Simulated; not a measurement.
**One reagent, a row of partners**

Four-centre ligand exchange: HF meets different compounds of Zn. Each row is one chosen step, not always the lowest open to these reactants.

Gas-phase electronic energies, without zero-point energy, by CCSD(T) at an estimated basis limit (MP2 extrapolated from triple and quadruple zeta, plus CCSD(T) − MP2 in triple zeta); the program, def2-TZVPP and QZVPP, frozen cores, on PBE0-D4/def2-TZVP structures. Extrapolation: Hartree–Fock as exp(−7.88 √X), correlation as X^−2.97. All energies, in kJ/mol, count from the separated reactants, without counterpoise correction; the start and end structures are the complexes reached by relaxing down from the saddle, and deeper ones may exist. Brackets give SMILES, or, where every atom is bracketed, only which atoms are joined. Steps whose reference was doubtful or whose search ended elsewhere are left out.

| reactants | products | broken | formed | start structure | saddle | end structure |
| --- | --- | --- | --- | --- | --- | --- |
| CH₉NSi₂Zn ([CH3][Zn][N]([SiH3])[SiH3]) + HF | ZnSi₂NH₆F ([F][Zn][N]([SiH3])[SiH3]) + CH₄ | C–Zn, F–H | C–H, F–Zn | -12.2 | 55.9 | -90.3 |
| CH₁₂OSi₄Zn ([CH3][Zn][O][Si]([SiH3])([SiH3])[SiH3]) + HF | ZnSi₄H₉OF ([F][Zn][O][Si]([SiH3])([SiH3])[SiH3]) + CH₄ | C–Zn, F–H | C–H, F–Zn | -28.1 | 65.3 | -80.3 |
| ZnH₂SO ([OH][Zn][SH]) + HF | ZnHOF ([OH][Zn][F]) + H₂S, still joined by a dative S–Zn bond | F–H, S–Zn | F–Zn, H–S | -25.4 | ? | -6.0 |

Problem. What is the height of the saddle for ZnH₂SO ([OH][Zn][SH]) + HF? (An estimate is asked for; the value comes from the calculation.)

Solution. The calculation gives: 23.0 kJ/mol relative to the separated reactants, the lowest of the series; above its start structure the barrier is 23.0 − (-25.4) ≈ 48.5 kJ/mol.

No T1 diagnostic of these runs exceeds 0.017.

For scale, one of the runs: CCSD(T)/def2-TZVPP, 507 basis functions, launched by `dft run in.yaml --threads 4 --pin off --events-out ev --progress --plain --max-ram 66560MiB --backend cuda --devices 0, --max-vram 37GiB`. Hardware: 4 CPU threads of an AMD EPYC 7R13 and a share of one NVIDIA H100, shared host. Wall time 82 s; peak host memory 1.4 GiB.
